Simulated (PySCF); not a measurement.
# Property card for `CC1=CC(C)=[NH]->[Cu](<-[PH3])[O]1` (Cu(acnac)(PH3))

Cu(acnac)(PH3), C5H11CuNOP (singlet state).
Cartesian coordinates in Å at the PBE0-D3(BJ)/def2-SVP level; atoms count from 1:
```
atom  x, y, z in Å
Cu1   -0.848   -1.495    0.005
O2     1.090   -1.100   -0.007
C3     1.530    0.085   -0.004
C4     3.035    0.213   -0.015
C5     0.761    1.262    0.010
C6    -0.650    1.355    0.019
C7    -1.252    2.740    0.021
N8    -1.471    0.325    0.020
H9     3.383    1.254   -0.019
H10    3.445   -0.304    0.866
H11    3.433   -0.308   -0.900
H12    1.308    2.205    0.011
H13   -0.489    3.528    0.053
H14   -1.916    2.863    0.892
H15   -1.865    2.887   -0.882
H16   -2.444    0.618    0.024
P17   -1.593   -3.520    0.002
H18   -2.437   -3.965   -1.053
H19   -2.426   -3.973    1.063
H20   -0.732   -4.655   -0.007
```

From PBE0-D3(BJ)/def2-SVP geometry optimisation, gas phase (PySCF):

```
Rotational constants A, B, C : 1.608, 0.688, 0.487 GHz
```

**CAM-B3LYP/def2-SVPD ground state and vertical TDDFT (core frozen in the response) (PySCF)**

```
Dipole moment                                                     : 2.88 D
HOMO energy                                                       : -6.82 eV
LUMO energy                                                       : 0.62 eV
HOMO–LUMO gap                                                     : 7.44 eV
Lowest singlet excitation                                         : 4.26 eV (291 nm, f = 0.000)
Strongest line among the 15 lowest singlet transitions            : S3 at 4.56 eV (272 nm, f = 0.222)
Lowest triplet excitation (Tamm–Dancoff)                          : 3.11 eV
Static isotropic polarisability                                   : 127.3 au
Electronic spatial extent ⟨r²⟩ about the centre of nuclear charge : 2275 bohr²
```

From B3LYP/pcSseg-1 (pcSseg-2 on Cu) ground state and GIAO shieldings, non-relativistic (PySCF):

```
13C chemical shifts (computed TMS as zero) by class : 191.7 (C3), 174.1 (C6), 99.0 (C5), 29.7 (C4), 28.6 (C7) ppm
1H chemical shifts (computed TMS as zero) by class  : 6.04 (H16), 4.80 (H12), 3.48 (H18/H19/H20), 1.86 (H9/H10/H11), 1.77 (H13/H14/H15) ppm
```

Monoisotopic mass (most abundant isotopes): 194.9874 u.

The largest Löwdin shares of the HOMO are 0.32 on C5, 0.19 on N8, 0.14 on O2 and 0.12 on C3. S1 lies 3.18 eV below the HOMO–LUMO gap; its leading configuration is HOMO−1→LUMO, weight 0.91. The dipole equals about 9.6 × 10⁻³⁰ C·m (1 D = 3.33564 × 10⁻³⁰ C·m). The polarisability is 18.87 Å³ as a volume (1 au = 0.148185 Å³), or 1.27 au for each of the 100 electrons. No computed singlet falls in the visible range (750 to 380 nm, 1.65 to 3.26 eV); S1 lies 1.00 eV above its blue end. With B = h/(8π²I), that is 505.379 GHz u Å² over I, the principal moments of inertia are 314.4, 734.6 and 1038.1 u Å² (most abundant isotopes). The vertical singlet–triplet gap S1 − T1 is 1.15 eV (TDDFT singlet less Tamm–Dancoff triplet; S1: HOMO−1→LUMO, weight 0.91; T1: HOMO→LUMO, weight 0.74). The 15 singlets span 4.26 to 5.95 eV, and their oscillator strengths add up to 0.65.

 NMR classes are plain means over equivalent atoms (diastereotopic ones count apart unless rotation or inversion swaps them), as if these changed places fast; in this geometry the members of some classes differ.

Wall time of the runs with 20 atoms in the input: B3LYP/pcSseg-1 Cu:pcSseg-2 NMR shielding, 28 s; TDDFT CAM-B3LYP/def2-SVPD, 67 s; PBE0-D3(BJ)/def2-SVP geometry optimisation, 1.9 min. They ran on 2 threads of AMD EPYC 9R45. Each time covers all that its run computed. The hosts were shared, so the times are rough.
